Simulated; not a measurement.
Reactions of `CC(O)(F)C=O`.

Gas-phase electronic energies from the program, PBE0-D4/def2-TZVP geometries. CCSD(T)/CBS adds triple-zeta CCSD(T) − MP2 to the extrapolated MP2 energy (def2 sets, frozen cores). This one scheme is used for every species, atoms too. Functionals use def2-TZVPP. B3LYP here is the variant with VWN-RPA as its local correlation; programs differ in this. No spin–orbit coupling; open shells (•) take unrestricted orbitals. Spin–orbit coupling would lower the free atoms: a little for C, F, O. For Ga outer-core shells are correlated without core-valence functions, so the limit isn't a true one: a few kJ/mol of doubt a bond, and 10 to 20 or more in all where bonds break to atoms. Scalar relativity is left out up to krypton. Each species was taken in one conformer, which may not be the lowest.

```csv
reaction,CCSD(T)/CBS(def2) (eV)
`CC(O)(F)C=O` + `[NH2][GaH][CH2]F` → `[CH3][Ga]([NH2])[CH2]F` + `O=CC(O)F`,-0.10
`CC(O)(F)C=O` + H–F → `CC(F)(F)C=O` + H₂O,0.16
`CC(O)(F)C=O` + `OC(S)S` → `CSC(O)S` + `O=CC(O)F`,0.34
`CC(O)(F)C=O` → `OC1(O)CC1F`,1.15
`CC(O)(F)C=O` + NH₃ → `CC(N)(F)C=O` + H₂O,0.02
`CC(O)(F)C=O` → `CC1(F)OCO1`,0.62
`CC(O)(F)C=O` + H₂O → `O=CO` + `CC(O)F`,?
`CC(O)(F)C=O` → 3 C• + F• + 5 H• + 2 O•,?
`CC(O)(F)C=O` + H₂ → `O=CC(O)F` + CH₄,-0.40
`CC(O)(F)C=O` → `COC1(F)CO1`,?
```

Q: Fill in the missing values. (An estimate is asked.)

A: The calculation gave: `CC(O)(F)C=O` + H₂O → `O=CO` + `CC(O)F`: -0.35 eV; `CC(O)(F)C=O` → 3 C• + F• + 5 H• + 2 O•: +47.26 eV; `CC(O)(F)C=O` → `COC1(F)CO1`: +1.39 eV.

Largest T1 diagnostic: 0.016, for `O=CO`.

Wall times of runs on species here (2 to 12 atoms): PBE0-D4/def2-TZVPP single point (18 runs), 0.05 to 10 s each; CCSD(T)/def2-TZVPP single point (18 runs), 0.1 s to 6.1 min each. They ran on 2 to 4 threads of various AMD EPYC, Arm Neoverse and Intel Xeon processors (where recorded). Some hosts were shared, so the times are rough. The program was a development build.
